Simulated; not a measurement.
All-electron atom: Sm in [Xe] 4f6 6s2 (the NIST ground configuration).

Calculated with a radial shooting solver on a logarithmic mesh with Libxc functionals: scalar-relativistic Kohn-Sham, r2SCAN, spin-polarised, spherical densities, finite nucleus; open shells are filled with parallel spins first (spin-orbit coupling, left out, can overturn this in heavy ions); meta-GGA in the generalised Kohn-Sham scheme; Fermi nuclear charge, rms radius 5.0819 fm.

Energy parts (hartree):
total: -10427.9245
kinetic: 11146.0602
electron-nucleus: -25386.0707
Hartree: 4048.1635
exchange-correlation: -236.0775

Orbitals (lengths in bohr, moments of r in powers of bohr; r(90%) holds 90 % of the orbital's charge):
orbital  occ.  eigenvalue (hartree)  r(90%)      <r^2>      <r>
1s up       1             -1717.820  0.0411  0.0007051  0.02275
1s down     1             -1717.820  0.0411  0.0007051  0.02275
2s up       1             -281.4405   0.150    0.01111  0.09698
2s down     1             -281.4414   0.150    0.01111  0.09698
2p up       3             -250.9315   0.139   0.008921  0.08548
2p down     3             -250.9318   0.139   0.008920  0.08548
3s up       1             -61.95376   0.373    0.07409   0.2546
3s down     1             -61.86822   0.373    0.07396   0.2544
3p up       3             -52.36436   0.379    0.07427   0.2531
3p down     3             -52.27863   0.378    0.07411   0.2529
3d up       5             -39.37634   0.360    0.06284   0.2311
3d down     5             -39.30935   0.360    0.06265   0.2308
4s up       1             -12.51268   0.832     0.3792   0.5798
4s down     1             -12.29098   0.832     0.3788   0.5795
4p up       3              -9.34750   0.892     0.4282   0.6138
4p down     3              -9.12285   0.891     0.4278   0.6134
4d up       5              -4.89037    1.01     0.5232   0.6715
4d down     5              -4.66157    1.01     0.5246   0.6720
4f up       6              -0.14428    1.72      1.327   0.9842
5s up       1              -1.68151    2.02      2.215    1.403
5s down     1              -1.56217    2.08      2.330    1.438
5p up       3              -0.91541    2.41      3.064    1.641
5p down     3              -0.83005    2.49      3.262    1.692
6s up       1              -0.13901    6.32      20.87    4.296
6s down     1              -0.12650    6.72      23.59    4.564

The highest occupied level is 6s down at -3.442 eV. Spin moment in Bohr magnetons: 6. Summed over all electrons, <r^2> = 85.81 bohr^2, which gives a Langevin (diamagnetic) susceptibility term of -68 x 10^-6 cm^3/mol. The spin density at the nucleus is 8.82 e/bohr^3 (1s 0.03, 2s -0.24, 3s -12.92, 4s -0.01, 5s 18.91, 6s 3.06). The electron density at the nucleus is 5.565e+05 e/bohr^3 (large components only).

Run time: the run behind this took 2.6 s of wall time on one thread (processor not recorded).
